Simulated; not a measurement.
PBE-D3(BJ) against CCSD(T) for GeH3, multiplicity 2. Each level is taken at its own relaxed geometries (where no basis is named, def2-TZVP; correlated levels with the program's default frozen cores; DFT functionals carry a dispersion term only where D3 is named; B3LYP without a tag has the VWN-RPA local term).

The structure compared is the lowest at CCSD(T) among those that both levels reach and that pass the checks made (modes over 15 cm⁻¹, clear bonding, no singlet with degenerate open orbitals and, where defined, T1 under 0.022 for singlets or 0.03 for open shells and <S²> within 0.1 of the pure value). Its geometry at CCSD(T):

```xyz
4

Ge     0.0000     0.0000     0.3472
H      1.4641     0.0000    -0.1157
H     -0.7321     1.2679    -0.1157
H     -0.7321    -1.2679    -0.1157
```
Charge 0, spin multiplicity 2.

```tsv
quantity	B3LYP/6-31G*	HF	PBE-D3(BJ)	PBE0-D3(BJ)	MP2/6-31G*	MP2	CCSD(T)	PBE-D3(BJ) − CCSD(T)
D3h saddle (trigonal planar; mode on H atoms) above the C3v minimum (kcal/mol)	5.8	7.4	4.6	4.8	5.3	4.9	4.9	-0.3
mean Ge–H bond (Å)	1.551	1.536	1.551	1.539	1.541	1.526	1.536	+0.015
highest mode (cm⁻¹)	2096	2221	2079	2152	2181	2235	2177	-98
harmonic zero-point energy (kcal/mol)	12.36	13.31	12.15	12.61	12.85	13.10	12.76	-0.61
```

Energy differences are electronic, without zero-point terms. The ab initio and DFT runs are unrestricted. Only some starts were tried; other isomers or loose complexes may lie lower. Modes are matched by rank, not by symmetry. 

CCSD(T) is a level with limits of its own, so these are differences from it and not errors. Atoms up to krypton are treated without relativity. Differences are taken before rounding.
Like structures have the same bonds, angles within 12° and torsions within 30°; open shells and d-metal species must also agree within 0.045 Å and 12 % in the top mode, and such a diatomic may not be both longer by over 0.015 Å and stiffer by over 3 % at one level, to screen out the grossest mismatches of electronic state.
Bonds are judged by distance (1.2 times the sum of covalent radii, 1.32 for bridging hydrogen, 1.5 where pieces are held stiffly; atoms across a flat four-ring of two O, N, S or halogen bridges, and doubly bridged s-block atoms, are not joined).
